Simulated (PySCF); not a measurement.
## Relaxation of singlet ThO₂

Computed with B3LYP in PySCF with Th Stuttgart RSC 1997 with ECP60, O def2-TZVP; scalar-relativistic core potentials, no spin–orbit coupling; density-fitted integrals. A (50,194) grid was used.

A hand-made linear start, of D∞h symmetry, held to at least that symmetry:

Coordinates in bohr (charge 0 multiplicity 1):
```
Th    0.0000    0.0000    0.0000
O     0.0000    0.0000    3.7795
O     0.0000    0.0000   -3.7795
```

(1) What does it relax to?

(2) How much energy is released, and in how many steps?

## Answers

(1) It ends at D∞h with Th–O 1.899 Å (×2); O–Th–O 180.0°. A frequency run shows 2 imaginary modes (one degenerate set), down to 138i cm⁻¹, so it is a higher-order saddle point. Other isomers or separated fragments may lie lower.

(2) 29.8 kJ/mol in 4 steps.

No spin–orbit coupling is included, which matters more the heavier the element.

The relaxation took 15 s on 4 threads of a shared Arm Neoverse V2 host, with 149 basis functions and 5 gradients; the process peaked at 0.92 GiB. Launch command: `OMP_NUM_THREADS=4 python axn.py task.json out`.
